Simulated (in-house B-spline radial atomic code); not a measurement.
Radial electron density of Db6+, [Rn] 5f13. Level of theory: Dirac-Kohn-Sham AM05, spherical fractional occupations, Fermi nucleus of rms radius 5.95995 fm; calculated with a B-spline radial code for spherical atoms.

Columns: r (bohr), 4πr²n(r) (electrons per bohr), bar.

```
 0.00019    5.785 #
0.000236    7.924 ##
0.000293    10.71 ##
0.000364    14.32 ###
0.000452    18.96 ####
0.000561    24.85 #####
0.000696    32.26 #######
0.000863    41.44 #########
 0.00107    52.68 ###########
 0.00133    66.33 ##############
 0.00165    82.16 #################
 0.00205    100.2 #####################
 0.00254    119.3 #########################
 0.00315    138.7 #############################
 0.00391    156.5 #################################
 0.00486    170.5 ####################################
 0.00603      178 #####################################
 0.00748    177.7 #####################################
 0.00928    170.2 ####################################
  0.0115    159.7 #################################
  0.0143    152.8 ################################
  0.0177      157 #################################
   0.022    174.8 #####################################
  0.0273    197.7 #########################################
  0.0339    209.7 ############################################
  0.0421    199.8 ##########################################
  0.0522    178.6 #####################################
  0.0648    173.8 ####################################
  0.0804    195.3 #########################################
  0.0998    210.1 ############################################
   0.124    184.1 #######################################
   0.154      146 ###############################
   0.191    146.3 ###############################
   0.237    160.5 ##################################
   0.294    131.9 ############################
   0.364       82 #################
   0.452    61.09 #############
   0.561    60.53 #############
   0.696    51.11 ###########
   0.864    35.45 #######
    1.07    22.93 #####
    1.33    13.09 ###
    1.65    5.716 #
    2.05    1.647 
    2.54   0.2893 
    3.16  0.02582 
    3.92 0.001073 
    4.86 1.693e-05
```

On this grid the curve has 4 maxima, near 0.00603, 0.0339, 0.0998, 0.237 bohr.

The 6p3/2 radial function P(r) = rR(r), positive near the nucleus, with its small component Q(r) (sign convention: Q ≈ (P' + κP/r)/2c):

```
r (bohr)         P           Q
0.000696  0.001188  -0.0002373
 0.00107  0.002576  -0.0005157
 0.00165  0.005556   -0.001115
 0.00254   0.01174   -0.002368
 0.00391   0.02416   -0.004908
 0.00603   0.04781   -0.009838
 0.00928   0.08816    -0.01857
  0.0143    0.1458    -0.03214
   0.022    0.1985    -0.04816
  0.0339    0.1797    -0.05658
  0.0522  0.006382    -0.04007
  0.0804   -0.2419    0.004072
   0.124   -0.1712      0.0334
   0.191    0.2959     0.00556
   0.294     0.193    -0.02293
   0.452   -0.5093    0.001273
   0.696  -0.08674     0.01409
    1.07     0.914   -0.001783
    1.65    0.8259    -0.00665
    2.54    0.2263   -0.002098
    3.92   0.01487  -0.0001432
```

Cost: the run behind this took 2.7 s of wall time on one thread (processor not recorded).
